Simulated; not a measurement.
Cost and result for the atomization energy of `C[C](C)(C)[Ge]([Cl])([Cl])[Cl]` (17 atoms, 16 bonds).

```xyz
17

C     0.862    0.626   -1.190
C     0.153    0.119    0.059
C     1.091   -0.719    0.920
C    -0.440    1.273    0.859
Ge   -1.331   -1.039   -0.518
Cl   -2.738    0.022   -1.737
Cl   -0.635   -2.709   -1.667
Cl   -2.416   -1.831    1.152
H     1.692    1.274   -0.892
H     0.195    1.211   -1.828
H     1.275   -0.193   -1.784
H     0.590   -1.105    1.810
H     1.926   -0.092    1.252
H     1.508   -1.562    0.365
H     0.370    1.931    1.190
H    -0.969    0.923    1.748
H    -1.131    1.871    0.260
```

Total charge 0; spin multiplicity 1. Correlated methods include outer-core shells of Ge, which these sets cover unevenly. Scalar relativity is left out up to krypton. The structure was optimised at the PBE0-D4/def2-TZVP level. Program: an electronic-structure code. All runs use 4 threads of an AMD EPYC 7R13 on a shared host and a share of an NVIDIA H100 80 GB. Times are those of one run each, without the atoms' runs, and a repeat can differ threefold. Electronic energies, without spin–orbit coupling; frozen cores. CCSD(T)/CBS adds CCSD(T) − MP2 in def2-TZVPP to the MP2 limit, and its time is that of the two runs behind it. T1 = 0.009. With those shells the extrapolation isn't a true limit. B3LYP takes the VWN-RPA correlation (the form of Gaussian; ORCA's B3LYP/G).

CCSD(T)/CBS is a level of theory with its own doubt, some kJ/mol a heavy atom from the limit and from the frozen cores, so smaller differences don't rank the functionals.

```
                             level  functions  atomization (kJ/mol)  difference from CCSD(T)/CBS  per bond
   PBE-D4/def2-TZVPP (with forces)        424                6469.3                        106.0       6.6
                ωB97X-V/def2-TZVPP        424                6376.0                         12.7       0.8
            LDA (SPW92)/def2-TZVPP        424                7235.8                        872.5      54.5
                CCSD(T)/def2-TZVPP        424                6225.5                       -137.8      -8.6
             r2SCANh-D4/def2-TZVPP        424                6362.5                         -0.8      -0.1
                 B2PLYP/def2-TZVPP        424                6261.6                       -101.7      -6.4
                    MP2/def2-QZVPP        797                6418.6                         55.3       3.5
                 B97M-V/def2-TZVPP        424                6402.2                         38.9       2.4
 B3LYP-D4/def2-TZVPP (with forces)        424                6320.8                        -42.5      -2.7
                  CCSD(T)/def2-SVP        187                6059.2                       -304.1     -19.0
r2SCAN-D4/def2-TZVPP (with forces)        424                6389.4                         26.1       1.6
                PBE0-D4/def2-TZVPP        424                6402.1                         38.8       2.4
                 CCSD(T)/CBS(def2)          –                6363.3                          0.0       0.0
```

(1) Order the runs by time, with rough figures. (Estimate.)

Answers

(1) Computed: PBE-D4/def2-TZVPP (with forces) 3.4 s; LDA (SPW92)/def2-TZVPP 3.6 s; PBE0-D4/def2-TZVPP 5.5 s; B3LYP-D4/def2-TZVPP (with forces) 5.5 s; r2SCAN-D4/def2-TZVPP (with forces) 6.5 s; B97M-V/def2-TZVPP 7 s; ωB97X-V/def2-TZVPP 9 s; r2SCANh-D4/def2-TZVPP 10 s; B2PLYP/def2-TZVPP 12 s; CCSD(T)/def2-SVP 13 s; MP2/def2-QZVPP 17 s; CCSD(T)/def2-TZVPP 30 s; CCSD(T)/CBS(def2) 47 s.

From BLYP to BHLYP (50 % exact exchange), in def2-TZVPP and without D4, the atomization energy moves by −38.1 kJ/mol: exact exchange takes away binding that semilocal exchange gives to molecules. In def2-TZVPP, CCSD(T) changes the Hartree–Fock value by +1469.5 kJ/mol (the triples alone add +97.9 kJ/mol) and MP2 changes it by +1583.5 kJ/mol; breaking electron pairs costs correlation energy, which Hartree–Fock lacks. At CCSD(T), def2-SVP lies −304.1 kJ/mol from the extrapolated value and def2-TZVPP −137.9 kJ/mol: correlation converges slowly with the basis, and small sets miss more of it in the bonded molecule than in its fragments.

For some Ge, Se and Sn compounds the MP2-based and the directly extrapolated limit differ by 10 to 25 kJ/mol.
